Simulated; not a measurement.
Reactions of `CCBNC`.

Computed with an electronic-structure code on PBE0-D4/def2-TZVP structures; ΔE is electronic, products minus reactants. CBS: MP2 limit from def2 TZ/QZ plus the TZ coupled-cluster correction, frozen cores. This one scheme is used for every species. Functionals use def2-TZVPP. B3LYP here is the variant with VWN-RPA as its local correlation; programs differ in this. For Br, Mg outer-core shells are correlated without core-valence functions, which leaves a few kJ/mol of doubt a bond. Scalar relativity is left out up to krypton. Each species was taken in one conformer, which may not be the lowest.

```tsv
reaction	CCSD(T)/CBS(def2) (eV)
`CCBNC` + HBr → `CNBBr` + `CC`	-0.92
`CCBNC` + `[NH2][Mg][SH]` → `C[S][Mg][NH2]` + `CBNC`	0.26
`CCBNC` → `CBN(C)C`	?
`CCBNC` → `CBC(C)N`	1.42
`CCBNC` + `COC(=O)O` → `CCOC(=O)OC` + `BNC`	0.69
`CCBNC` + `O[SiH3]` → `CCBO[SiH3]` + CH₃NH₂	?
`CCBNC` + NH₃ → `CNBCN` + CH₄	?
`CCBNC` + `BN` → `BNBNC` + `CC`	-0.66
`CCBNC` → `CCBCN`	1.55
`CCBNC` + H₂O → `CCBO` + CH₃NH₂	0.15
```

(1) Fill in the missing values. (Estimate.)

Largest T1 diagnostic: 0.014, for `COC(=O)O`.

Answers

(1) The program gave: `CCBNC` → `CBN(C)C`: +0.19 eV; `CCBNC` + `O[SiH3]` → `CCBO[SiH3]` + CH₃NH₂: +0.12 eV; `CCBNC` + NH₃ → `CNBCN` + CH₄: +0.43 eV.

Wall times of runs on species here: PBE0-D4/def2-TZVP vibrational analysis (18 runs), 0.8 s to 4 min each. They ran on 2 to 4 threads of various AMD EPYC, Arm Neoverse and Intel Xeon processors (where recorded), plus one NVIDIA H100 GPU for one of the runs. Some shared hosts and GPUs; development build.
